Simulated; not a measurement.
CH7NSiZn, SMILES `C[SiH2][Zn][NH2]`. The species carries charge 0 and has multiplicity 1. For Zn the d shell is correlated and the shells below it are frozen. Scalar relativity is left out up to krypton.

```xyz
11

C     0.148    2.055   -0.515
Si   -0.966    0.691    0.158
Zn    0.079   -1.412    0.301
N     0.806   -3.077    0.457
H     1.025    2.192    0.122
H     0.498    1.813   -1.520
H    -0.391    3.004   -0.561
H    -2.178    0.593   -0.711
H    -1.466    1.103    1.504
H     0.887   -3.695   -0.336
H     1.559   -3.267    1.101
```

Problem. Give the diagnostics of a CCSD(T)/def2-TZVPP run (frozen core, the Gaussian-basis code of the program). (Best estimate.)

Solution. The calculation gave: T1 = 0.0141, largest single amplitude 0.027, largest double 0.025, (T) share of the correlation energy 3.4 %, 12 CCSD cycles. The RHF solution is stable towards an unrestricted one. T1 lies under the customary mark of 0.02 for closed shells.
